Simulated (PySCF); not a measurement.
C₃H₁₀AlN, singlet, at a GFN2-xTB geometry (such geometries of metal compounds can be far from the true shape).

Here is a job for PySCF.
```python
from pyscf import gto, scf, mcscf
import numpy

mol = gto.Mole()
mol.atom = '''
    Al   -0.09681746   -0.43121133    1.75992931
    H    -1.50375094   -0.12142647    2.31877923
    H     0.66890562   -1.62864685    2.36090676
    N     0.63132054    0.54770207    0.45933165
    C     0.41854766    0.22215237   -0.94976188
    C    -0.20803677   -1.16200249   -1.00011203
    C    -0.48340205    1.25391309   -1.62975272
    H     1.14710897    1.41876269    0.53374443
    H     1.38405806    0.20017123   -1.47799474
    H    -0.42362626   -1.47563721   -2.01835630
    H     0.46162039   -1.88391218   -0.53130248
    H    -1.13972847   -1.14552039   -0.42543320
    H    -0.63899953    0.99590200   -2.67475121
    H    -1.44506565    1.28427882   -1.12177680
    H    -0.03379193    2.24348353   -1.58045830
'''
mol.basis = '6-31g'
mol.verbose = 4
mol.build()

mf = scf.RHF(mol)
mf.kernel()
mc = mcscf.CASSCF(mf, 6, 6)
mc.fix_spin_(ss=0.0)
mc.kernel()
occ = numpy.linalg.eigvalsh(mc.fcisolver.make_rdm1(mc.ci, mc.ncas, mc.nelecas))[::-1]
ss = mc.fcisolver.spin_square(mc.ci, mc.ncas, mc.nelecas)[0]
print('natural occupations', occ.round(4), ' <S^2>', round(ss, 4))
```

Q: What is the computed natural occupations of the active orbitals (CASSCF(6,6)/6-31G in PySCF)?

A: 1.98, 1.98, 1.98, 0.03, 0.02, 0.01

Q: Give the number of basis functions at the level CASSCF(6,6)/6-31G.

A: 69

Q: What is the computed SCF-reference Mulliken (on the basis functions themselves) charges in atom order (CASSCF(6,6)/6-31G)?

A: Al1 1.19, H2 -0.30, H3 -0.30, N4 -1.19, C5 0.10, C6 -0.53, C7 -0.42, H8 0.34, H9 0.16, H10 0.18, H11 0.19, H12 0.14, H13 0.14, H14 0.16, H15 0.15

Q: What is the computed total energy (CASSCF(6,6)/6-31G)?

A: -415.730130 Ha

Q: Give the SCF-reference HOMO energy at the level CASSCF(6,6)/6-31G.

A: -9.18 eV

Q: Estimate the SCF-reference dipole moment that CASSCF(6,6)/6-31G returns for this input.

A: 1.24 D
